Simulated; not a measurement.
System: BH, charge 0, multiplicity 1. SMILES: [BH]
Structure (B3LYP-D3(BJ)/def2-TZVP minimum search):
```xyz
2

B      0.0000     0.0000    -0.2055
H      0.0000     0.0000     1.0276
```
Charge 0, spin multiplicity 1.

Quantity: vertical triplet-singlet gap (E(triplet) - E(singlet); each state is the SCF solution reached for its spin; for the singlet the Hartree-Fock reference is unstable and T1 is 0.014), in eV. Cores are frozen in MP2, double hybrids, RPA and coupled cluster. Open shells: UHF or UKS. Spin-orbit coupling is left out. Non-relativistic. CBS(X,Y): correlation extrapolated as X^-3; Hartree-Fock from the larger set.

CCSD(T)/CBS(aug-cc-pVTZ,aug-cc-pVQZ) gives 1.35 eV.

Q: Another calculation gave 1.36 eV. Which level was it?
A) r2SCAN/def2-TZVPD
B) PBE0/def2-TZVPD
C) CAM-B3LYP/def2-TZVPD
D) wB97M-V/def2-TZVPD

A: D, wB97M-V/def2-TZVPD. The others give 1.11 (CAM-B3LYP), 0.91 (PBE0), 0.65 (r2SCAN) eV.
